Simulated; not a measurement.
Ideal-gas functions of CH5BO2, SMILES `OBCO` at 400 K and 1 bar, from a frequency run at PBE0-D4/def2-TZVP.

Molar mass 59.86 g/mol, point group Cs (symmetry number 1), electronic degeneracy 1, moments of inertia 30.103, 88.34, 115.389 u Å². Harmonic wavenumbers (cm⁻¹, unscaled): 161, 214, 266, 489, 620, 732, 810, 972, 974, 1108, 1167, 1241, 1273, 1385, 1419, 1464, 2587, 2982, 2996, 3843, 3896.

Use S(trans) = R[1.5 ln M + 2.5 ln T − 1.1517]; rotational temperatures θ = 24.2544 K / I; S(rot) = R[ln(√π/σ · √(T³/θAθBθC)) + 1.5]; for each mode x = 1.438777 ν̃/T, S = R[x/(eˣ − 1) − ln(1 − e⁻ˣ)] and H = RT x/(eˣ − 1); 1 cm⁻¹ = 0.0119627 kJ/mol; R = 8.31446 J/(mol·K).

By hand: the entropy, in J/(mol·K).

Translation 166.0. Rotation: θ = 0.8057, 0.2746, 0.2102 K, giving 104.7. Vibration, mode by mode: 12.97, 10.69, 8.99, 4.61, 3.18, 2.32, 1.85, 1.16, 1.16, 0.78, 0.66, 0.53, 0.48, 0.34, 0.31, 0.27, 0.01, 0.00, 0.00, 0.00, 0.00, in all 50.3. Electronic 0.0. Sum 321.0 J/(mol·K).

By hand: H − E and G − E in kJ/mol, counted from the electronic energy.

Zero-point energy ½ × 30599 × 0.0119627 = 183.0; thermal vibration 11.8; translation, rotation and pV give 4 RT = 13.3. H − E = 208.1 kJ/mol, and G − E = 208.1 − 400 × 321.0/1000 = 79.7 kJ/mol.

Vibration gives 16 % of the entropy. The sum counts one conformer and one mirror image; others add a mixing term.

Wall times of runs on this molecule (9 atoms): PBE0-D4/def2-TZVP relaxation, 49 s; PBE0-D4/def2-TZVP vibrational analysis, 75 s. They ran on 2 threads of Arm Neoverse V2. The hosts were shared, and the program was a development build.
